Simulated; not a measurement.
Correlation energies from several functionals, in hartree. Species: Mc [Rn] 5f14 6d10 7s2 7p3; In2+ [Kr] 4d10 5s1; B+ [He] 2s2; As [Ar] 3d10 4s2 4p3. All-electron calculation, non-relativistic Kohn-Sham, PBE, spin-polarised, spherical densities, point nucleus. Program: a radial shooting solver on a logarithmic mesh with Libxc functionals. Every spin shell is full or empty, so the densities are truly spherical. Functionals are evaluated on that one density, not self-consistently.

functional,Mc,In2+,B+,As
PW92,-12.518,-4.5663,-0.25217,-2.9270
VWN5,-12.566,-4.5866,-0.25314,-2.9411
PZ,-12.535,-4.5638,-0.25197,-2.9214
Wigner,-6.1785,-2.5110,-0.19358,-1.6709
Chachiyo,-12.395,-4.5064,-0.24653,-2.8820
PBE,-7.6186,-2.5407,-0.091891,-1.5581
PBEsol,-8.4608,-2.8732,-0.11270,-1.7847
P86,-8.5161,-2.8740,-0.10104,-1.7725
PW91,-8.1368,-2.7466,-0.10277,-1.6918
OP (B88),-6.3060,-2.3509,-0.11254,-1.4963
TPSS,-7.6107,-2.5413,-0.093528,-1.5608
r2SCAN,-7.6711,-2.5444,-0.091379,-1.5802
B95,-9.5406,-3.0993,-0.10625,-1.8590
Tao-Mo,-7.4853,-2.4548,-0.070574,-1.4861

Cost: 4 timed runs behind this needed 0.09 to 0.4 s of wall time each, on one thread (processor not recorded).
